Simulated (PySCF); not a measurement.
C₈H₁₀O.
Bonds: C1–C2, C2–O3, O3–C4, C4–C5 (aromatic), C5–C6 (aromatic), C6–C7 (aromatic), C7–C8 (aromatic), C8–C9 (aromatic), C4–C9 (aromatic). Hydrogens: H10, H11, H12 on C1; H13, H14 on C2; H15 on C5; H16 on C6; H17 on C7; H18 on C8; H19 on C9.

The same species was optimised twice, with GFN2-xTB and with PBE0-D3(BJ)/def2-SVP (PySCF), and the same property calculations (PySCF, gas phase) were run on both structures.

```json
{"coordinate": "C1–C2 (Å)", "GFN2-xTB": "1.521", "PBE0-D3(BJ)/def2-SVP": "1.508", "change": "-0.013"}
{"coordinate": "O3–C4 (Å)", "GFN2-xTB": "1.361", "PBE0-D3(BJ)/def2-SVP": "1.349", "change": "-0.012"}
{"coordinate": "C6–C7 (Å)", "GFN2-xTB": "1.387", "PBE0-D3(BJ)/def2-SVP": "1.398", "change": "+0.011"}
{"coordinate": "C8–C9 (Å)", "GFN2-xTB": "1.386", "PBE0-D3(BJ)/def2-SVP": "1.397", "change": "+0.011"}
{"coordinate": "C5–C6 (Å)", "GFN2-xTB": "1.379", "PBE0-D3(BJ)/def2-SVP": "1.388", "change": "+0.009"}
{"coordinate": "C7–C8 (Å)", "GFN2-xTB": "1.382", "PBE0-D3(BJ)/def2-SVP": "1.391", "change": "+0.009"}
{"coordinate": "C4–C9 (Å)", "GFN2-xTB": "1.391", "PBE0-D3(BJ)/def2-SVP": "1.400", "change": "+0.009"}
{"coordinate": "C4–C5 (Å)", "GFN2-xTB": "1.396", "PBE0-D3(BJ)/def2-SVP": "1.403", "change": "+0.007"}
{"coordinate": "C2–O3 (Å)", "GFN2-xTB": "1.413", "PBE0-D3(BJ)/def2-SVP": "1.408", "change": "-0.005"}
{"coordinate": "O3–C4–C9 (°)", "GFN2-xTB": "125.1", "PBE0-D3(BJ)/def2-SVP": "124.3", "change": "-0.8"}
{"coordinate": "O3–C4–C5 (°)", "GFN2-xTB": "115.7", "PBE0-D3(BJ)/def2-SVP": "116.2", "change": "+0.5"}
{"coordinate": "C1–C2–O3 (°)", "GFN2-xTB": "107.7", "PBE0-D3(BJ)/def2-SVP": "108.1", "change": "+0.4"}
{"coordinate": "C5–C4–C9 (°)", "GFN2-xTB": "119.2", "PBE0-D3(BJ)/def2-SVP": "119.5", "change": "+0.3"}
{"coordinate": "C6–C7–C8 (°)", "GFN2-xTB": "119.4", "PBE0-D3(BJ)/def2-SVP": "119.1", "change": "-0.3"}
{"coordinate": "C5–C6–C7 (°)", "GFN2-xTB": "120.3", "PBE0-D3(BJ)/def2-SVP": "120.6", "change": "+0.3"}
{"coordinate": "C4–C5–C6 (°)", "GFN2-xTB": "120.4", "PBE0-D3(BJ)/def2-SVP": "120.2", "change": "-0.2"}
{"coordinate": "C4–C9–C8 (°)", "GFN2-xTB": "119.8", "PBE0-D3(BJ)/def2-SVP": "119.6", "change": "-0.2"}
{"coordinate": "C1–C2–O3–C4 (°)", "GFN2-xTB": "-179", "PBE0-D3(BJ)/def2-SVP": "180", "change": "-1"}
{"coordinate": "C2–O3–C4–C5 (°)", "GFN2-xTB": "179", "PBE0-D3(BJ)/def2-SVP": "180", "change": "+1"}
```

Rotational constants: A = 4942, B = 923.3, C = 785.7 MHz (GFN2-xTB) against A = 4883, B = 925.4, C = 785.7 MHz (PBE0-D3(BJ)/def2-SVP). Point groups within 0.08 Å: Cs and Cs.

On the GFN2-xTB structure: HOMO (eV) -6.42 [PBE0/pcSseg-1]; LUMO (eV) -0.11 [PBE0/pcSseg-1]; dipole (D) 1.42 [PBE0/pcSseg-1]; GIAO shielding of C1 (ppm) 169.2 [PBE0/pcSseg-1]; GIAO shielding of C2 (ppm) 121.9 [PBE0/pcSseg-1]; GIAO shielding of O3 (ppm) 203.7 [PBE0/pcSseg-1]; GIAO shielding of C4 (ppm) 20.8 [PBE0/pcSseg-1]; GIAO shielding of C5/C9 (mean) (ppm) 68.7 [PBE0/pcSseg-1]; GIAO shielding of C6/C8 (mean) (ppm) 52.1 [PBE0/pcSseg-1]; GIAO shielding of C7 (ppm) 61.8 [PBE0/pcSseg-1].

Task: What do these properties become on the PBE0-D3(BJ)/def2-SVP structure?

Result: 
```csv
property,level,on GFN2-xTB,on PBE0-D3(BJ)/def2-SVP,change
HOMO (eV),PBE0/pcSseg-1,-6.42,-6.39,+0.03
LUMO (eV),PBE0/pcSseg-1,-0.11,-0.16,-0.05
dipole (D),PBE0/pcSseg-1,1.42,1.45,+0.03
"energy, GFN2-xTB geometry as zero (kcal/mol)",PBE0/pcSseg-1,0.0,-0.3,-0.3
GIAO shielding of C1 (ppm),PBE0/pcSseg-1,169.2,167.6,-1.6
GIAO shielding of C2 (ppm),PBE0/pcSseg-1,121.9,121.8,-0.1
GIAO shielding of O3 (ppm),PBE0/pcSseg-1,203.7,203.3,-0.4
GIAO shielding of C4 (ppm),PBE0/pcSseg-1,20.8,20.4,-0.4
GIAO shielding of C5/C9 (mean) (ppm),PBE0/pcSseg-1,68.7,66.9,-1.8
GIAO shielding of C6/C8 (mean) (ppm),PBE0/pcSseg-1,52.1,49.4,-2.7
GIAO shielding of C7 (ppm),PBE0/pcSseg-1,61.8,59.6,-2.2
```

The heavy atoms differ by 0.015 Å rms after alignment. Among bonds between heavy atoms C1–C2 and O3–C4 change most and about equally (-0.013 to -0.012 Å). Changes are differences of the printed values. Neither structure is proved a minimum here.

The values belong to the conformer `[CH3:1][CH2:2][O:3][c:4]1[cH:5][cH:6][cH:7][cH:8][cH:9]1`: C1–C2–O3–C4 180°, C2–O3–C4–C5 180°.

Wall-clock times with 19 atoms in the input: PBE0/pcSseg-1 NMR shielding (2 runs), 39 to 47 s each; PBE0-D3(BJ)/def2-SVP geometry optimisation, 80 s. They ran on one thread (processor not recorded). The times give a sense of scale, and aren't a controlled comparison.
